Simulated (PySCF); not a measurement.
Match each property card to its molecule.

Structures:
1. `C[SiH2][SiH2]C(C)C`
2. `CCc1[nH]ncp1`
3. `FC1CC1`
4. `CCSCC(F)(F)F`
5. `COCc1cnoc1`

Card P (geometry PBE0-D3(BJ)/def2-SVP):
- Rotational constants A, B, C: 5.167, 1.293, 1.194 GHz
- Static isotropic polarisability (CAM-B3LYP/def2-SVPD): 70.1 au
- HOMO energy (CAM-B3LYP/def2-SVPD): -9.00 eV
- Lowest singlet excitation (TDDFT CAM-B3LYP/def2-SVPD): 6.33 eV (196 nm, f = 0.083)
- Strongest line among the 6 lowest singlet transitions (TDDFT CAM-B3LYP/def2-SVPD): S1 at 6.33 eV (196 nm, f = 0.083)

Card Q (geometry GFN2-xTB):
* Rotational constants A, B, C: 4.265, 1.774, 1.384 GHz
* Static isotropic polarisability (wB97X-D/def2-SVPD): 83.3 au
* Lowest singlet excitation (TDDFT wB97X-D/def2-SVPD): 5.68 eV (218 nm, f = 0.151)
* Isotropic shieldings of nuclei other than C and H, by class (GIAO PBE0/pcSseg-1): -104 (1 N), 27 (1 N), 225 (1 P) ppm
* HOMO energy (wB97X-D/def2-SVPD): -8.54 eV
* 13C chemical shifts (computed TMS as zero) by class (GIAO PBE0/pcSseg-1): 186.5 (1 C), 167.8 (1 C), 26.9 (1 C), 23.0 (1 C) ppm
* Dipole moment (wB97X-D/def2-SVPD): 2.98 D

Card R (geometry PBE0-D3(BJ)/def2-SVP):
- Rotational constants A, B, C: 17.222, 6.902, 5.992 GHz
- Static isotropic polarisability (B3LYP/def2-SVPD): 36.3 au
- Largest of the computed one-bond spin–spin couplings (means over like bonds) (B3LYP/pcJ-1): 19F–13C -289.2, 13C–1H +200.6, 13C–1H +170.0 (×2), 13C–1H +169.9 (×2), 13C–13C +18.5 (×2), 13C–13C +12.6 Hz
- Strongest line among the 10 lowest singlet transitions (TDDFT B3LYP/def2-SVPD): S6 at 8.73 eV (142 nm, f = 0.045)
- Point group: Cs

Card S (geometry GFN2-xTB):
- Rotational constants A, B, C: 3.595, 1.087, 1.011 GHz
- Static isotropic polarisability (PBE0/def2-SVPD): 107.6 au
- 13C chemical shifts (computed TMS as zero) by class (GIAO PBE0/pcSseg-1): 23.8 (2 C), 14.7 (1 C), -10.0 (1 C) ppm
- Lowest triplet excitation (Tamm–Dancoff) (TDA PBE0/def2-SVPD): 6.04 eV
- Strongest line among the 6 lowest singlet transitions (TDDFT PBE0/def2-SVPD): S6 at 7.78 eV (159 nm, f = 0.337)

Card T (geometry PBE0-D3(BJ)/def2-SVP):
- Rotational constants A, B, C: 2.737, 1.120, 0.981 GHz
- Static isotropic polarisability (CAM-B3LYP/def2-SVPD): 72.4 au
- Dipole moment (CAM-B3LYP/def2-SVPD): 2.12 D
- HOMO energy (CAM-B3LYP/def2-SVPD): -8.26 eV
- Lowest singlet excitation (TDDFT CAM-B3LYP/def2-SVPD): 5.78 eV (214 nm, f = 0.000)
- Strongest line among the 6 lowest singlet transitions (TDDFT CAM-B3LYP/def2-SVPD): S2 at 6.47 eV (192 nm, f = 0.036)
- Point group: C1

Species are written as SMILES; each is one conformer at its optimised geometry, gas phase, non-relativistic unless stated; the electronic structure was computed with PySCF and density fitting. NMR classes are plain means over equivalent atoms (diastereotopic ones count apart unless rotation or inversion swaps them), as if these changed places fast.

Which card belongs to which structure?

P = 5, Q = 2, R = 3, S = 1, T = 4. What ties each card to its structure:
- 1 (card S), C4H14Si2, monoisotopic mass 118.1 u, 6 heavy atoms: 4 C in 3 classes; the least shielded carbon (23.8 ppm) is a methyl carbon; an asymmetric top with C = 1.011 GHz; polarisability 107.6 au for 66 electrons.
- 2 (card Q), C4H7N2P, monoisotopic mass 114.0 u, 7 heavy atoms: 4 C in 4 classes; the least shielded carbon (186.5 ppm) is a substituted aromatic carbon; an asymmetric top with C = 1.384 GHz; polarisability 83.3 au for 60 electrons; dipole 2.98 D.
- 3 (card R), C3H5F, monoisotopic mass 60.0 u, 4 heavy atoms: point group Cs; an asymmetric top with C = 5.992 GHz, the highest such constant on the cards; polarisability 36.3 au for 32 electrons.
- 4 (card T), C4H7F3S, monoisotopic mass 144.0 u, 8 heavy atoms: an asymmetric top with C = 0.981 GHz, the lowest such constant on the cards; polarisability 72.4 au for 74 electrons; dipole 2.12 D.
- 5 (card P), C5H7NO2, monoisotopic mass 113.0 u, 8 heavy atoms: an asymmetric top with C = 1.194 GHz; polarisability 70.1 au for 60 electrons.

Wall times: B3LYP/pcJ-1 indirect spin-spin coupling (9 atoms), 14 s; TDDFT B3LYP/def2-SVPD (9 atoms), 20 s; TDDFT CAM-B3LYP/def2-SVPD (2 runs, 15 atoms), 53 to 73 s each; PBE0/pcSseg-1 NMR shielding (2 runs, 14 to 20 atoms), 67 s to 1.8 min each; PBE0-D3(BJ)/def2-SVP geometry optimisation (3 runs, 9 to 15 atoms), 13 s to 4 min each; TDDFT wB97X-D/def2-SVPD (14 atoms), 1.8 min; TDDFT PBE0/def2-SVPD (20 atoms), 2.3 min. They ran on one thread of Intel Xeon at 2.8 GHz (where recorded). The times give a sense of scale, and aren't a controlled comparison. Some hosts were shared with other jobs, which can slow a run.
